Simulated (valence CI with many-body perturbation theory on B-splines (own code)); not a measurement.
E1 transitions of Mt LXXIX

Calculated by relativistic CI+MBPT: three valence electrons over a frozen Dirac-Fock core [Ar] 3d10, a basis of 11 s, 11 p, 9 d, 7 f, 5 g, 2 h, 1 i functions for each j, with the one-electron correlation potential Σ1, the two-electron term Σ2, the three-electron term Σ3, Breit, model QED; selected CI, second order for the rest (own B-spline code, finite nucleus).

No measured spectrum was set against this ion. As an estimate, large intervals hold to a few tenths of a per cent, small ones and those within an open d or f shell to about a per cent.

Lines 151 to 200 of 281 in falling wavelength, among levels below 2504.3 eV, chosen from the strongest by gf and those to the six lowest levels. Wavelengths and rates use the calculated energies. Electric multipoles are in the length gauge, E1 and E2 with the static RPA response of the core. Weak lines are less certain than strong ones. Lines between different terms over intervals too small for the method are left out, as are lines whose strength nearly cancels. The highest levels of a list are the least certain.

Levels are named by their leading jj configuration (3d3/2^4 stands for four electrons in 3d with j = 3/2), which in mixed levels can hold well under half, so a name can repeat and another be missing. Letters in brackets count levels of one name in rising energy.

| λ vac (nm) | Upper | Lower | A (s⁻¹) | log gf | Branch % |
| --- | --- | --- | --- | --- | --- |
| 1.219 | (4p1/2 4p3/2 4d3/2) J=5/2 [a] | (4s 4p1/2 4d3/2) J=5/2 | 5.85e+12 | -0.11 | 42.4 |
| 1.214 | (4p1/2 4p3/2 4d3/2) J=3/2 [a] | (4s 4p1/2 4d3/2) J=5/2 | 3.88e+12 | -0.47 | 20.5 |
| 1.213 | (4p1/2 4p3/2 4d5/2) J=7/2 [a] | (4s 4p1/2 4d5/2) J=5/2 [a] | 1.53e+13 | 0.43 | 86.5 |
| 1.213 | (4s 4p3/2 4d5/2) J=7/2 [b] | (4s^2 4d5/2) J=5/2 | 2.25e+13 | 0.60 | 93.3 |
| 1.212 | (4p1/2 4p3/2 4d5/2) J=5/2 [a] | (4s 4p1/2 4d5/2) J=7/2 | 3.29e+12 | -0.36 | 20.6 |
| 1.211 | (4p1/2 4p3/2 4d3/2) J=3/2 [b] | (4s 4p1/2 4d3/2) J=3/2 [b] | 4.22e+12 | -0.43 | 9.4 |
| 1.210 | (4p1/2 4p3/2 4d3/2) J=5/2 [b] | (4s 4p1/2 4d3/2) J=3/2 [b] | 1.77e+13 | 0.37 | 42.4 |
| 1.209 | (4p1/2 4p3/2 4d5/2) J=5/2 [b] | (4s 4p1/2 4d5/2) J=3/2 | 6.03e+12 | -0.10 | 31.7 |
| 1.208 | (4s 4p3/2 4d3/2) J=3/2 [b] | (4s^2 4d3/2) J=3/2 | 1.72e+13 | 0.18 | 35.6 |
| 1.207 | (4p1/2 4p3/2^2) J=1/2 | (4s 4p1/2 4p3/2) J=1/2 | 6.38e+12 | -0.55 | 22.7 |
| 1.205 | (4p1/2 4p3/2 4d5/2) J=7/2 [b] | (4s 4p1/2 4d5/2) J=5/2 [b] | 4.84e+12 | -0.07 | 33.1 |
| 1.205 | (4p1/2 4p3/2 4d3/2) J=3/2 [b] | (4s 4p1/2 4d3/2) J=1/2 | 6.07e+12 | -0.28 | 13.6 |
| 1.205 | (4p1/2 4p3/2 4d3/2) J=7/2 | (4s 4p1/2 4d3/2) J=5/2 | 1.82e+13 | 0.50 | 98.3 |
| 1.204 | (4p1/2 4p3/2^2) J=1/2 | (4s 4p1/2 4p3/2) J=3/2 [b] | 2.03e+13 | -0.05 | 72.3 |
| 1.203 | (4p1/2^2 4p3/2) J=3/2 | (4s 4p1/2^2) J=1/2 | 1.00e+13 | -0.06 | 97.1 |
| 1.202 | (4p1/2 4p3/2 4d3/2) J=1/2 [b] | (4s 4p1/2 4d3/2) J=1/2 | 1.05e+13 | -0.34 | 26.9 |
| 1.201 | (4s 4p1/2 4p3/2) J=3/2 [b] | (4s^2 4p1/2) J=1/2 | 1.49e+13 | 0.11 | 99.5 |
| 1.201 | (4s 4p3/2 4d3/2) J=5/2 [b] | (4s^2 4d3/2) J=3/2 | 3.56e+13 | 0.66 | 65.2 |
| 1.201 | (4p1/2 4p3/2 4d3/2) J=5/2 [a] | (4s 4p1/2 4d3/2) J=3/2 [a] | 7.23e+12 | -0.03 | 52.4 |
| 1.201 | (4p1/2 4p3/2^2) J=3/2 | (4s 4p1/2 4p3/2) J=5/2 | 2.32e+12 | -0.70 | 6.7 |
| 1.200 | (4p1/2 4p3/2 4d5/2) J=1/2 | (4s 4p1/2 4d5/2) J=3/2 | 1.10e+13 | -0.32 | 80.7 |
| 1.200 | (4p1/2 4p3/2 4d5/2) J=3/2 [a] | (4s 4p1/2 4d5/2) J=5/2 [a] | 4.85e+12 | -0.38 | 28.8 |
| 1.199 | (4s 4p3/2^2) J=1/2 | (4s^2 4p3/2) J=3/2 | 1.86e+13 | -0.10 | 99.8 |
| 1.198 | (4s 4p1/2 4p3/2) J=1/2 | (4s^2 4p1/2) J=1/2 | 2.59e+13 | 0.05 | 99.7 |
| 1.198 | (4p1/2 4p3/2 4d5/2) J=3/2 [b] | (4s 4p1/2 4d5/2) J=5/2 [b] | 1.25e+13 | 0.03 | 72.6 |
| 1.198 | (4p1/2 4p3/2^2) J=5/2 | (4s 4p1/2 4p3/2) J=5/2 | 1.06e+13 | 0.14 | 45.1 |
| 1.198 | (4p1/2 4p3/2 4d5/2) J=5/2 [a] | (4s 4p1/2 4d5/2) J=5/2 [a] | 1.31e+12 | -0.77 | 8.2 |
| 1.197 | (4s 4p3/2 4d3/2) J=1/2 [b] | (4s^2 4d3/2) J=3/2 | 2.85e+13 | 0.09 | 51.2 |
| 1.196 | (4p1/2 4p3/2 4d3/2) J=3/2 [a] | (4s 4p1/2 4d3/2) J=3/2 [a] | 1.23e+13 | 0.02 | 65.2 |
| 1.196 | (4s 4p3/2 4d5/2) J=3/2 [b] | (4s^2 4d5/2) J=5/2 | 2.28e+13 | 0.29 | 91.3 |
| 1.195 | (4p1/2 4p3/2 4d3/2) J=1/2 [a] | (4s 4p1/2 4d3/2) J=3/2 [a] | 1.85e+13 | -0.10 | 96.7 |
| 1.195 | (4p1/2 4p3/2 4d5/2) J=5/2 [b] | (4s 4p1/2 4d5/2) J=7/2 | 6.27e+11 | -1.09 | 3.3 |
| 1.194 | (4p1/2 4p3/2 4d5/2) J=7/2 [b] | (4s 4p1/2 4d5/2) J=7/2 | 6.37e+12 | 0.04 | 43.6 |
| 1.193 | (4s 4p3/2^2) J=3/2 | (4s^2 4p3/2) J=3/2 | 3.83e+13 | 0.51 | 99.9 |
| 1.190 | (4s 4p3/2 4d5/2) J=5/2 [b] | (4s^2 4d5/2) J=5/2 | 2.14e+13 | 0.44 | 85.0 |
| 1.183 | (4p1/2 4p3/2^2) J=3/2 | (4s 4p1/2 4p3/2) J=3/2 [a] | 1.69e+13 | 0.15 | 48.8 |
| 1.181 | (4p1/2 4p3/2 4d5/2) J=5/2 [b] | (4s 4p1/2 4d5/2) J=5/2 [a] | 8.79e+12 | 0.04 | 46.2 |
| 1.180 | (4p1/2 4p3/2^2) J=5/2 | (4s 4p1/2 4p3/2) J=3/2 [a] | 7.84e+10 | -2.01 | 0.3 |
| 1.178 | (4p1/2 4p3/2 4d3/2) J=5/2 [b] | (4s 4p1/2 4d3/2) J=5/2 | 1.22e+12 | -0.82 | 2.9 |
| 1.172 | (4p1/2 4p3/2 4d5/2) J=3/2 [b] | (4s 4p1/2 4d5/2) J=5/2 [a] | 1.85e+12 | -0.82 | 10.7 |
| 1.164 | (4p1/2 4p3/2^2) J=1/2 | (4s 4p1/2 4p3/2) J=3/2 [a] | 1.27e+12 | -1.29 | 4.5 |
| 1.161 | (4p1/2 4p3/2 4d3/2) J=5/2 [b] | (4s 4p1/2 4d3/2) J=3/2 [a] | 2.06e+12 | -0.60 | 4.9 |
| 1.152 | (4s 4p1/2 4d3/2) J=3/2 [a] | (4s 4p1/2^2) J=1/2 | 9.83e+11 | -1.11 | 90.9 |
| 1.146 | (4p1/2 4p3/2 4d3/2) J=3/2 [a] | (4p1/2^2 4p3/2) J=3/2 | 1.91e+12 | -0.82 | 10.1 |
| 1.146 | (4s 4p3/2 4d3/2) J=3/2 [a] | (4s 4p1/2 4p3/2) J=3/2 [b] | 7.94e+10 | -2.20 | 0.3 |
| 1.145 | (4s 4p3/2 4d3/2) J=1/2 [a] | (4s 4p1/2 4p3/2) J=3/2 [b] | 1.17e+12 | -1.34 | 5.3 |
| 1.144 | (4s 4p3/2 4d3/2) J=5/2 [a] | (4s 4p1/2 4p3/2) J=3/2 [b] | 9.05e+11 | -0.97 | 3.1 |
| 1.141 | (4s 4d3/2^2) J=3/2 | (4s 4p1/2 4d3/2) J=3/2 [b] | 1.26e+12 | -1.01 | 2.6 |
| 1.136 | (4s 4d3/2^2) J=3/2 | (4s 4p1/2 4d3/2) J=1/2 | 2.20e+13 | 0.23 | 45.0 |
| 1.128 | (4s 4d3/2^2) J=5/2 | (4s 4p1/2 4d3/2) J=3/2 [b] | 3.11e+13 | 0.55 | 55.5 |

(1) How does gf follow from A for the line at 1.161 nm?

Answers

(1) gf = 1.4992 × (2J+1)_upper × A / σ², with σ = 8612533 cm⁻¹ and 2J+1 = 6: gf = 0.250.

Run time: the calculation behind this needed 2 min on one thread of Arm Neoverse V1. The host was shared with other jobs, which can slow a run.
